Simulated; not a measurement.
Coulomb parameter of the 5f shell of the uranium ion U2+ in the model configuration [Rn] 5f3 7s1, as a second difference U = [E(n + 0.25) + E(n - 0.25) - 2 E(n)] / (0.25)^2 with all orbitals relaxed. "Bare": the charge of the atom changes with n. "Screened": the 7s shell takes up the change at fixed total charge, which measures U(5f,5f) + U(7s,7s) - 2 U(5f,7s). Method: scalar-relativistic Kohn-Sham, PBE, spin-unpolarised, spherical densities, point nucleus; computed with a radial shooting solver on a logarithmic mesh with Libxc functionals.

\begin{tabular}{lrr}
case & configuration & E - E(n) (eV) \\ \hline
start & [Rn] 5f3 7s1 & 0.000 \\
bare +0.25 & [Rn] 5f3.25 7s1 & -4.092 \\
bare -0.25 & [Rn] 5f2.75 7s1 & 4.865 \\
screened +0.25 & [Rn] 5f3.25 7s0.75 & -0.453 \\
screened -0.25 & [Rn] 5f2.75 7s1.25 & 0.658 \\
\end{tabular}

U(bare) = 12.379 eV, U(screened by 7s) = 3.288 eV, against the Slater integral F0(5f,5f) = 17.344 eV with frozen orbitals.

Time and hardware: 5 timed runs behind this took 0.16 s of wall time each, on one thread (processor not recorded).
